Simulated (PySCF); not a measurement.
Run record: geometry optimisation, `[SiH3]C1=NC=NN=C1`.

Computed with PBE0-D3(BJ)/def2-SVP geometry optimisation, gas phase (PySCF 2.14.0). Start geometry: GFN2-xTB. The command runs a driver script over a list of jobs; the input below is this job's line of settings and its coordinates in Å.

Command:
```bash
OMP_NUM_THREADS=1 python probes_run.py task.json out
```

Input:
```
{"job": {"xc": "PBE0", "basis": "def2-SVP", "d3": "d3bj", "grid": 1, "shake": 0.01, "kind": "geom"}, "charge": 0, "multiplicity": 1}
Si     2.079210    -0.259520     0.017680
C      0.168220    -0.022220    -0.003930
C     -0.503310     1.219920    -0.013190
N     -1.763590     1.314200    -0.013670
N     -2.514090     0.212900    -0.027590
C     -1.890580    -0.934560    -0.021210
N     -0.561320    -1.118400    -0.009730
H      2.363770    -1.655090     0.013640
H      2.546050     0.449960     1.234570
H      2.562960     0.437970    -1.173270
H      0.051810     2.152960     0.008270
H     -2.499450    -1.826380    -0.020590
```

Output:
```
step   0  E = -570.26739872  max force = 0.067575
step   1  E = -570.27409969  max force = 0.016414
step   2  E = -570.27447634  max force = 0.008966
step   3  E = -570.27453179  max force = 0.004872
step   4  E = -570.27460584  max force = 0.002584
step   5  E = -570.27461801  max force = 0.001026
step   6  E = -570.27462201  max force = 0.000385
optimisation converged
```

Energies in Eh; «max force» is the largest Cartesian gradient component in Eh/bohr.

Task: Give the first gradient maximum in eV/Å.

Result: With 1 Eh/bohr = 51.422 eV/Å, 3.475 eV/Å.

Task: How much energy does the optimisation release, in kcal/mol?

Result: E(step 0) − E(last step) = 0.007223 Eh, which is 4.5 kcal/mol.

Main results: final energy -570.27462 Eh after 6 steps; dipole 2.62 D.

On an Arm Neoverse V2 with one thread, shared host, this took 41 s and 0.54 GiB of memory at its peak.
Labels such as C1 count atoms from 1, the log's own numbers from 0.
